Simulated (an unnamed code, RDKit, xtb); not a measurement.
Molecule: methyltin tribromide, CH₃Br₃Sn, charge 0, multiplicity 1. SMILES: [Br][Sn]([Br])([Br])[CH3]

Atoms: C1, Sn2, Br3, Br4, Br5, H6, H7, H8. Bonds: C1-Sn2, C1-H6, C1-H7, C1-H8, Sn2-Br3, Sn2-Br4, Sn2-Br5.

Optimised bond lengths (Å) and angles (degrees) at several levels: GFN-FF with xtb; UFF with RDKit; GFN1-xTB with xtb; HF/def2-TZVP with the unnamed code; PBE/def2-TZVP with the unnamed code; B3LYP-D3(BJ)/def2-TZVP with the unnamed code; PBE0/def2-TZVP with the unnamed code.

| coordinate | GFN-FF | UFF | GFN1-xTB | HF/def2-TZVP | PBE/def2-TZVP | B3LYP-D3(BJ)/def2-TZVP | PBE0/def2-TZVP |
|---|---|---|---|---|---|---|---|
| C1-Sn2 | 2.133 | 2.143 | 2.172 | 2.125 | 2.148 | 2.140 | 2.121 |
| C1-H6 | 1.086 | 1.109 | 1.080 | 1.081 | 1.096 | 1.087 | 1.089 |
| Sn2-Br3 | 2.537 | 2.519 | 2.500 | 2.468 | 2.495 | 2.488 | 2.466 |
| Sn2-C1-H6 | 110.3 | 109.4 | 107.9 | 108.9 | 107.9 | 108.1 | 108.4 |
| H6-C1-H7 | 108.6 | 109.5 | 111.0 | 110.0 | 111.0 | 110.8 | 110.5 |
